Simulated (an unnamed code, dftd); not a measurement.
Species: CH$_{2}$N, charge 0, doublet. CH2N (SMILES [CH]=N, doublet), here the cis isomer of HCNH; trans-HCNH and H2CN lie lower in energy.
B3LYP-D3(BJ)/def2-TZVP minimum from the unnamed code:
```xyz
4

C     -0.6279     0.1446     0.0221
N      0.4930    -0.3265    -0.0316
H     -1.0237     1.1662     0.0980
H      1.3407     0.2518    -0.0099
```
Charge 0, spin multiplicity 2.

Wanted: enthalpy of formation at 298 K (by atomisation, with harmonic B3LYP-D3(BJ) thermal terms and the atoms' measured values of the G2/97 table; no spin-orbit terms), in kcal/mol. UHF or UKS for unpaired electrons; spin-orbit terms are left out. Cores are frozen in correlated methods. Rows without X2C or -DK are non-relativistic. CBS(X,Y): correlation extrapolated as X^-3, Hartree-Fock from the larger set (Q,5: extrapolated as (X+1)exp(-9√X)). A bracket is a step between two methods taken in the basis named. Functionals run without relativity, which enters their misses. Double hybrids freeze cores in their MP2 part. 'core' is core correlation in cc-pwCVTZ, 'X2C' scalar relativity in cc-pVTZ-DK, both at CCSD(T). For partners of very few electrons the exact lower level stands in for a higher one. The UHF reference of CH2N ([CH]=N, doublet) is spin-contaminated (<S^2> up to 0.08 over the pure value in the sets run).

```json
[
 {"level": "PBE/def2-TZVPD", "program": "unnamed code", "enthalpy of formation at 298 K (kcal/mol)": "51.4", "difference against the last row": "-18.2"},
 {"level": "B3LYP-D3(BJ)/def2-TZVPD", "program": "unnamed code + dftd3", "enthalpy of formation at 298 K (kcal/mol)": "63.1", "difference against the last row": "-6.5"},
 {"level": "r2SCANh-D4/def2-TZVPD", "program": "unnamed code + dftd4", "enthalpy of formation at 298 K (kcal/mol)": "71.8", "difference against the last row": "2.2"},
 {"level": "B2PLYP-D4/def2-TZVPD", "program": "unnamed code + dftd4", "enthalpy of formation at 298 K (kcal/mol)": "69.6", "difference against the last row": "0.0"},
 {"level": "CCSDT(Q)/cc-pVTZ", "program": "unnamed code", "enthalpy of formation at 298 K (kcal/mol)": "82.4", "difference against the last row": "12.8"},
 {"level": "CCSDTQ/cc-pVDZ", "program": "unnamed code", "enthalpy of formation at 298 K (kcal/mol)": "104.4", "difference against the last row": "34.8"},
 {"level": "CCSD(T)/CBS(cc-pVQZ,cc-pV5Z) + [CCSDT(Q) - CCSD(T)]/cc-pVDZ + core + X2C", "program": "unnamed code", "enthalpy of formation at 298 K (kcal/mol)": "69.1", "difference against the last row": "-0.5"},
 {"level": "CCSD(T)/CBS(cc-pVQZ,cc-pV5Z) + [CCSDT(Q) - CCSD(T)]/cc-pVTZ + [CCSDTQ - CCSDT(Q)]/cc-pVDZ + core + X2C", "program": "unnamed code", "enthalpy of formation at 298 K (kcal/mol)": "69.6", "difference against the last row": "0.0"}
]
```
